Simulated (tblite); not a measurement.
Compound: C5H10NSi2 (doublet state).
Atom-mapped SMILES: `[CH:1]#[C:2][Si@@H:3]1[SiH:4][NH:5][CH2:6][C@H:7]1[CH3:8]` (hydrogens: H9 on C1; H10 on Si3; H11 on Si4; H12 on N5; H13, H14 on C6; H15 on C7; H16, H17, H18 on C8)
Bond orders are those of one Lewis drawing.

Computed with GFN2-xTB (tblite), gas phase: L-BFGS steps from a force-field or distance-geometry start until the largest atomic force falls under 0.01 eV/Å.

Step 39: E = -600.2976 eV
```
atom  x, y, z in Å  |  force x, y, z in eV/Å
C1      3.4507    1.4802   -0.1957   -0.006  -0.006   0.016
C2      2.3512    1.1216   -0.5349    0.010  -0.013  -0.019
Si3     0.6050    0.8319   -1.0744    0.013  -0.137  -0.096
Si4    -1.2558    2.1074   -0.6883   -0.048  -0.015   0.006
N5     -1.9595    0.8747    0.3031   -0.199   0.004   0.063
C6     -1.5990   -0.5032    0.0405   -0.005   0.012   0.016
C7     -0.0778   -0.6472   -0.0387   -0.007   0.008   0.048
C8      0.2832   -2.0393   -0.5333    0.017  -0.020   0.026
H9      4.4252    1.7431    0.1029   -0.003  -0.010   0.006
H10     0.6743    0.4812   -2.5128    0.046  -0.051   0.074
H11    -1.4321    3.3289    0.1111   -0.040  -0.023   0.046
H12    -2.8553    0.9839    0.7603    0.172  -0.037  -0.105
H13    -2.0356   -0.8788   -0.9030   -0.043   0.116   0.050
H14    -1.9929   -1.1376    0.8466    0.005   0.053  -0.040
H15     0.3018   -0.5544    0.9849    0.051   0.082  -0.005
H16    -0.2169   -2.7880    0.0850    0.016  -0.042  -0.072
H17    -0.0306   -2.1846   -1.5677    0.041   0.020   0.063
H18     1.3555   -2.2132   -0.4617   -0.021   0.059  -0.077
```

Step 40: E = -600.3007 eV
```
atom  x, y, z in Å  |  force x, y, z in eV/Å
C1      3.4483    1.4840   -0.1965   -0.043  -0.017   0.004
C2      2.3521    1.1213   -0.5426   -0.003  -0.015  -0.011
Si3     0.6046    0.8277   -1.0812    0.063  -0.124  -0.065
Si4    -1.2476    2.1099   -0.6784   -0.082  -0.063  -0.047
N5     -1.9650    0.8742    0.2979    0.086  -0.019  -0.033
C6     -1.6030   -0.5022    0.0291   -0.035   0.060   0.036
C7     -0.0827   -0.6470   -0.0435    0.019  -0.006   0.007
C8      0.2841   -2.0419   -0.5272    0.019   0.017   0.021
H9      4.4200    1.7514    0.1064    0.009  -0.008   0.007
H10     0.6786    0.4684   -2.5153    0.031  -0.042   0.047
H11    -1.4228    3.3204    0.1291   -0.039   0.047   0.086
H12    -2.8437    0.9790    0.7735   -0.068   0.019   0.003
H13    -2.0423   -0.8628   -0.9172   -0.020   0.052   0.025
H14    -2.0005   -1.1380    0.8307   -0.008   0.016  -0.032
H15     0.2941   -0.5456    0.9792    0.049   0.072   0.035
H16    -0.2045   -2.7875    0.1023    0.007  -0.060  -0.058
H17    -0.0367   -2.1989   -1.5567    0.024   0.017   0.036
H18     1.3582   -2.2062   -0.4658   -0.010   0.053  -0.060
```

Step 41: E = -600.3023 eV
```
atom  x, y, z in Å  |  force x, y, z in eV/Å
C1      3.4471    1.4844   -0.1963   -0.062  -0.023  -0.004
C2      2.3514    1.1197   -0.5432    0.020  -0.009  -0.006
Si3     0.6053    0.8231   -1.0851    0.045  -0.067  -0.016
Si4    -1.2463    2.1101   -0.6775   -0.061  -0.049  -0.048
N5     -1.9656    0.8741    0.2956    0.071   0.005  -0.005
C6     -1.6040   -0.5016    0.0272   -0.018   0.063   0.027
C7     -0.0836   -0.6471   -0.0440    0.022  -0.023   0.003
C8      0.2844   -2.0429   -0.5249   -0.008   0.017   0.008
H9      4.4185    1.7536    0.1063    0.002  -0.010   0.007
H10     0.6824    0.4678   -2.5171    0.027  -0.056   0.011
H11    -1.4240    3.3181    0.1361   -0.030   0.028   0.067
H12    -2.8416    0.9812    0.7763   -0.053   0.011  -0.006
H13    -2.0434   -0.8589   -0.9196   -0.018   0.030   0.009
H14    -2.0015   -1.1376    0.8272   -0.023  -0.003  -0.010
H15     0.2942   -0.5419    0.9782    0.038   0.066   0.032
H16    -0.2018   -2.7902    0.1051    0.015  -0.042  -0.055
H17    -0.0385   -2.2017   -1.5537    0.023   0.018   0.037
H18     1.3585   -2.2040   -0.4669    0.007   0.044  -0.051
```

Step 42: E = -600.3047 eV
```
atom  x, y, z in Å  |  force x, y, z in eV/Å
C1      3.4468    1.4837   -0.1956   -0.047  -0.020  -0.005
C2      2.3523    1.1181   -0.5456    0.019  -0.015  -0.005
Si3     0.6078    0.8158   -1.0908    0.010   0.021   0.063
Si4    -1.2447    2.1087   -0.6756   -0.023   0.005  -0.050
N5     -1.9665    0.8747    0.2957    0.007   0.044   0.072
C6     -1.6053   -0.4991    0.0273   -0.002   0.025   0.020
C7     -0.0844   -0.6473   -0.0445    0.010  -0.026   0.010
C8      0.2845   -2.0438   -0.5231   -0.010   0.018  -0.006
H9      4.4181    1.7546    0.1078   -0.020  -0.015   0.003
H10     0.6895    0.4612   -2.5184    0.020  -0.070  -0.048
H11    -1.4308    3.3166    0.1433   -0.011  -0.019   0.027
H12    -2.8448    0.9828    0.7758    0.017   0.002  -0.041
H13    -2.0501   -0.8506   -0.9189    0.007  -0.011   0.001
H14    -2.0001   -1.1362    0.8270   -0.041  -0.015  -0.001
H15     0.2964   -0.5360    0.9767    0.013   0.045   0.015
H16    -0.1988   -2.7963    0.1039    0.031  -0.008  -0.047
H17    -0.0383   -2.2021   -1.5519    0.014   0.016   0.025
H18     1.3598   -2.1984   -0.4695    0.004   0.024  -0.035
```

Task: Estimate the geometry and energy of step 43. (The exact step hangs on the optimiser's Hessian estimate; all steps are aligned on step 42, rigid shifts and turns removed.)

Result: E = -600.3058 eV, largest force 0.115 eV/Å
```
atom  x, y, z in Å  |  force x, y, z in eV/Å
C1      3.4470    1.4820   -0.1947   -0.032  -0.016  -0.002
C2      2.3522    1.1186   -0.5457    0.024  -0.019  -0.004
Si3     0.6086    0.8135   -1.0909   -0.017   0.043   0.064
Si4    -1.2464    2.1067   -0.6771   -0.004   0.018  -0.047
N5     -1.9660    0.8754    0.2992   -0.020   0.059   0.097
C6     -1.6045   -0.4976    0.0310    0.009   0.008   0.007
C7     -0.0835   -0.6474   -0.0421    0.000  -0.015   0.015
C8      0.2847   -2.0428   -0.5239   -0.018   0.015  -0.013
H9      4.4191    1.7515    0.1083   -0.031  -0.016   0.001
H10     0.6902    0.4559   -2.5180    0.021  -0.068  -0.044
H11    -1.4344    3.3167    0.1399   -0.008  -0.030   0.018
H12    -2.8499    0.9825    0.7711    0.047   0.001  -0.051
H13    -2.0520   -0.8469   -0.9143    0.016  -0.031  -0.014
H14    -1.9972   -1.1361    0.8296   -0.055  -0.020   0.021
H15     0.2989   -0.5346    0.9791    0.004   0.031  -0.002
H16    -0.1996   -2.8002    0.0975    0.047   0.016  -0.046
H17    -0.0360   -2.1963   -1.5542    0.010   0.016   0.026
H18     1.3602   -2.1948   -0.4713    0.009   0.008  -0.024
```

The energy changes by -0.0011 eV. The first-order estimate −F·Δx gives -0.0015 eV and the mean of the old and new forces, exact on a quadratic surface, -0.0011 eV. The step makes an angle of 68° with the force vector and moves no atom by more than 0.008 Å.

The cost below is that of the whole relaxation. Hardware: one thread of an Arm Neoverse V1, shared host with 64 logical CPUs at a one-minute load of 175. Cost: 0.86 s.
